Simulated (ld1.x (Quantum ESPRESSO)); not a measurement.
## lawrencium (Lr) ultrasoft: all-electron and pseudo phase curves

lawrencium (Lr), ultrasoft, made with ld1.x (Quantum ESPRESSO) 7.5 (PBEsol, scalar-relativistic). Core [Xe] 4f14 5d10, reference 5f14 6s2 6p6 6d0 7s2 7p0 (charge +1). Waves: 6s (bound): rcut 1.50, rcutus 1.60 bohr; 7s (bound): rcut 1.50, rcutus 1.60 bohr; 6p (bound): rcut 2.00, rcutus 2.30 bohr; 7p (bound, empty): rcut 2.00, rcutus 2.30 bohr; 6d (bound, empty): rcut 2.65, rcutus 3.65 bohr; 6d channel at -0.2 Ry: rcut 2.65, rcutus 3.65 bohr; 5f (bound): rcut 1.10, rcutus 1.40 bohr; 5f channel at -1.1 Ry: rcut 1.10, rcutus 1.40 bohr. Local part: all-electron potential smoothed inside 1.90 bohr (lloc = -1). Core correction: none. Augmentation charge: built from norm-conserving waves at rcut, not smoothed further.

The phase is arctan(r·u′/u) with u = r·R(r), unwrapped; energies in Ry, scanned from -8 to 5 Ry. A pole is an energy at which the radial function vanishes at the test radius. The pseudo phase is shifted by a multiple of π to meet the all-electron one at the reference energy, and phase errors are pseudo minus all-electron; the curves can meet again beyond the range given. Levels narrower than the energy grid can be missing from the lists of poles.

For each channel, where are the poles, and over which energies does the pseudopotential scatter like the atom?

| channel | radius (bohr) | reference energy (Ry) | poles, all-electron | poles, pseudo | unbroken range about the reference energy with phases within 0.05 rad | phase error 1 Ry above the reference energy (rad) |
| --- | --- | --- | --- | --- | --- | --- |
| s | 3.94 | -0.85 | -5.82, -0.38, 3.32 | -5.90, -1.06, -0.09, 4.45 | not even at the reference energy | +0.098 |
| p | 3.94 | -0.43 | -2.78, 0.69, 4.86 | -2.86, -0.99, 1.13 | not even at the reference energy | +0.083 |
| d | 3.94 | -0.59 | -0.39, 2.37 | -0.46, 4.92 | not even at the reference energy | +0.054 |
| f | 3.94 | -1.45 | -1.46, 1.48, 4.88 | -1.54, 1.43, 4.82 | not even at the reference energy | -0.015 |

A Bessel basis up to 400 Ry misses an occupied level by 0.87 Ry, so cutoffs and ghosts were not judged. The potential misses its own reference levels by up to 1.3 eV, so it is not fit for use.

Phases in the f channel:

| E (Ry) | all-electron | pseudo |
| --- | --- | --- |
| -8.00 | 1.481 | 1.481 |
| -7.52 | 1.478 | 1.478 |
| -7.04 | 1.475 | 1.475 |
| -6.56 | 1.471 | 1.471 |
| -6.08 | 1.468 | 1.467 |
| -5.60 | 1.463 | 1.463 |
| -5.12 | 1.458 | 1.458 |
| -4.64 | 1.453 | 1.452 |
| -4.16 | 1.446 | 1.445 |
| -3.68 | 1.438 | 1.437 |
| -3.20 | 1.428 | 1.427 |
| -2.72 | 1.416 | 1.415 |
| -2.24 | 1.400 | 1.398 |
| -1.76 | 1.377 | 1.374 |
| -1.28 | -1.788 | -1.794 |
| -0.80 | -1.844 | -1.853 |
| -0.32 | -1.957 | -1.977 |
| 0.16 | -2.378 | -2.491 |
| 0.64 | -4.138 | -4.237 |
| 1.12 | -4.599 | -4.620 |
| 1.60 | -4.740 | -4.753 |
| 2.08 | -4.851 | -4.869 |
| 2.56 | -5.071 | -5.138 |
| 3.04 | -6.702 | -7.015 |
| 3.52 | -7.609 | -7.641 |
| 4.00 | -7.753 | -7.764 |
| 4.48 | -7.817 | -7.824 |
| 4.96 | -7.861 | -7.866 |

Cost: the calculation behind this needed 3.3 s (wall time) on one thread (processor not recorded).
